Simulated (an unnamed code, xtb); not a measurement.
One start, two levels: [GeF4]+, start shape: seesaw.

```xyz
5

Ge     0.2932    -0.1786     0.0383
F      0.8270     0.9529     1.2292
F     -0.2405    -1.3101    -1.1527
F      0.2021     1.0921    -1.1281
F     -1.0817    -0.5563     1.0133
```
Charge +1, spin multiplicity 2.

With GFN2-xTB (xtb) the first stationary point (minimum) lies 15.0 kcal/mol below the start; the intended bonds are there, in a shape that is tetrahedral; point group Td.

Question: What does PBE-D3(BJ)/def2-TZVP, unrestricted (unnamed code) give from the same start?

Answer: The same connectivity: the first stationary point (minimum) lies 23.5 kcal/mol below the start; the intended bonds are there, in a shape that is tetrahedral; point group D2d.
Distances (Å): Ge1–F2 1.732, Ge1–F3 1.732, Ge1–F4 1.732, Ge1–F5 1.732; angles (°): F2–Ge1–F3 115.0, F2–Ge1–F4 106.8, F2–Ge1–F5 106.8, F3–Ge1–F4 106.8, F3–Ge1–F5 106.8, F4–Ge1–F5 115.0. GFN2-xTB: This xTB method has no spin polarisation; the multiplicity only sets the occupations.
PBE-D3(BJ): <S²> = 0.75. Bonds are judged by distance (1.2 times the sum of covalent radii, 1.32 for bridging hydrogen, 1.5 where pieces are held stiffly; atoms across a flat four-ring of two O, N, S or halogen bridges, and doubly bridged s-block atoms, are not joined).
